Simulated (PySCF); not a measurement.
Trends in electronic spectra. Method used: TDDFT PBE0/def2-SVPD, vertical, gas phase, core orbitals frozen in the response (PySCF). Geometries: GFN2-xTB; one conformer of each isolated species. Triplets are in the Tamm–Dancoff approximation.

**Question.** Rank by computed HOMO energy, lowest first.
A. `O=CNC1=C[SiH2]C=C1`
B. `C=C(F)C/C=C\F`
C. `ClC[Si@]1(Cl)C=CO1`
D. `C(COC)O`
E. `S(=O)(CC)(=O)CC#C`
F. `[SiH3]Oc1ccccn1`
G. `C=C1[C@@H](F)[C@H](Cl)[C@@H]1Cl`

**Answer.** G (-8.29 eV), E (-8.03 eV), D (-7.79 eV), B (-7.47 eV), C (-7.19 eV), F (-7.07 eV), A (-6.54 eV).

```tsv
SMILES	HOMO (eV)	T1 (eV)	S1 (eV)	first f ≥ 0.01 (nm)	f (S1)	gap (eV)	S1 mainly
C=C1[C@@H](F)[C@H](Cl)[C@@H]1Cl	-8.29	3.90	5.59	219	0.002	6.66	H-1→L (85%)
C#CCS(=O)(=O)CC	-8.03	5.14	6.36	190	0.001	7.76	H-1→L (82%)
COCCO	-7.79	6.97	7.17	173	0.019	8.48	H→L (95%)
C=C(F)C/C=C\F	-7.47	4.40	6.52	190	0.136	7.36	H→L (84%)
ClC[Si@]1(Cl)C=CO1	-7.19	3.79	5.34	232	0.010	6.56	H→L (77%)
[SiH3]Oc1ccccn1	-7.07	4.05	5.22	238	0.064	6.19	H→L (88%)
O=CNC1=C[SiH2]C=C1	-6.54	2.54	4.07	305	0.024	4.89	H→L (98%)
```

H and L stand for HOMO and LUMO.

- `C=C1[C@@H](F)[C@H](Cl)[C@@H]1Cl`: Löwdin shares by element: HOMO carbon 56% or more, chlorine 20% or more (atoms not listed hold the other 25%); LUMO carbon 52% or more, chlorine 13% or more (atoms not listed hold the other 35%).
- `C#CCS(=O)(=O)CC`: Löwdin shares by element: HOMO carbon 34% or more, oxygen 32% (atoms not listed hold the other 34%); LUMO carbon 61% or more, sulfur 12% (atoms not listed hold the other 27%).
- `COCCO`: Löwdin shares by element: HOMO oxygen 58% or more, carbon 20% or more, hydrogen 5% or more (atoms not listed hold the other 17%); LUMO carbon 46%, hydrogen 7% or more (atoms not listed hold the other 47%).
- `C=C(F)C/C=C\F`: Löwdin shares by element: HOMO carbon 77% or more (atoms not listed hold the other 23%); LUMO carbon 68% or more (atoms not listed hold the other 32%).
- `ClC[Si@]1(Cl)C=CO1`: Löwdin shares by element: HOMO carbon 57% or more, oxygen 32%; LUMO carbon 43% or more, silicon 14%, chlorine 11% or more (atoms not listed hold the other 32%).
- `[SiH3]Oc1ccccn1`: Löwdin shares by element: HOMO carbon 50% or more, oxygen 18% (atoms not listed hold the other 32%); LUMO carbon 57% or more, nitrogen 19% (atoms not listed hold the other 24%).
- `O=CNC1=C[SiH2]C=C1`: Löwdin shares by element: HOMO carbon 65% or more, nitrogen 10% (atoms not listed hold the other 25%); LUMO carbon 64% or more (atoms not listed hold the other 36%).

Cost: 7 timed runs behind this (TDDFT PBE0/def2-SVPD; inputs of 11 to 16 atoms) took 13 to 90 s of wall time each (median 48 s), on one thread of various Arm Neoverse and Intel Xeon processors (where recorded). Some hosts were shared, so the times are rough.
